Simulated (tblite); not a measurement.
C3H7O3Si (doublet state).
Geometry (GFN2-xTB, Å), atoms numbered from 1 in this order:
```xyz
14
C3H7O3Si angstrom
C      0.2556   -1.7287   -0.0338
C      0.2339   -0.3698    0.6555
Si    -1.5538    0.3545    0.8039
O     -2.1573    0.5444   -0.6814
C      0.8154    0.7001   -0.1778
O      0.5582    0.8883   -1.3533
O      1.5727    1.5696    0.5233
H     -0.1757   -1.6536   -1.0295
H     -0.3127   -2.4569    0.5399
H      1.2789   -2.0883   -0.1347
H      0.7408   -0.4008    1.6176
H     -1.5768    1.6124    1.5470
H     -1.5447    0.7369   -1.4049
H      1.8647    2.2913   -0.0541
```

Method: GFN2-xTB as coded in tblite; computed harmonic values from a numerical Hessian at the method's own geometry, unscaled. The method is semi-empirical: single wavenumbers can be off by several per cent or more. Modes of hydrogen on silicon can be 10 to 20 % off. One conformer, not necessarily the lowest. Open shells enter through the occupations alone, without spin polarisation, and single modes of such species can be off by tens of per cent.

Harmonic wavenumbers (cm⁻¹): 74.7, 94.5, 151.7, 175.6, 181.7, 243.1, 288.6, 447.9, 475.1, 539.7, 565.0, 604.2, 616.6, 657.2, 718.7, 835.8, 860.1, 925.7, 1012.7, 1068.2, 1080.8, 1122.7, 1156.0, 1209.8, 1325.9, 1413.4, 1489.0, 1501.5, 1705.3, 2261.3, 3009.0, 3014.7, 3033.4, 3040.9, 3384.2, 3459.3.

A = 2811, B = 1823, C = 1607 MHz; mass 119.016 u (most abundant isotopes); point group C1, symmetry number 1; spin multiplicity 2.

Zero-point energy?

Half the sum of the wavenumbers: 21872 cm⁻¹ = 261.65 kJ/mol.

Entropy at 273.15 K, 1 bar (ideal gas, RRHO, classical rotation)?

Translation 166.64, rotation 116.30, vibration 88.20, spin (R ln 2) 5.76: S = 376.9 J/(mol K).

And Cp and H(273.15 K) − H(0)?

Cp = 131.38 J/(mol K), of which vibrations give 98.13 (their classical limit is 36 R = 299.3); H(273.15 K) − H(0) = 22.49 kJ/mol without the zero-point energy, 13.41 from vibrations.

What must be added to the electronic energy to get the Gibbs energy at 273.15 K and 1 bar?

ZPE + [H(273.15 K) − H(0)] − T·S = 261.65 + 22.49 − 102.95 = 181.19 kJ/mol.

Blend soft modes into free rotors: weight 1/[1 + (100 cm⁻¹/ν̃)⁴] for the oscillator and the rest for a rotor with moment μB/(μ + B), μ = h/(8π²ν), B = 10⁻⁴⁴ kg m². What vibrational entropy results?

84.33 J/(mol K) in place of 88.20, which changes −T·S at 273.15 K by +1.06 kJ/mol.

Hindered rotation and anharmonicity are outside this model. Other conformers, if any are populated, would add a mixing term that is left out. The structure is chiral; the term R ln 2 for an equal mix with its mirror image is left out.

Time and hardware: the GFN2-xTB harmonic vibrations run behind this (14 atoms in its input) took 0.41 s of wall time on one thread of Arm Neoverse V1. The host was shared with other jobs, which can slow a run.
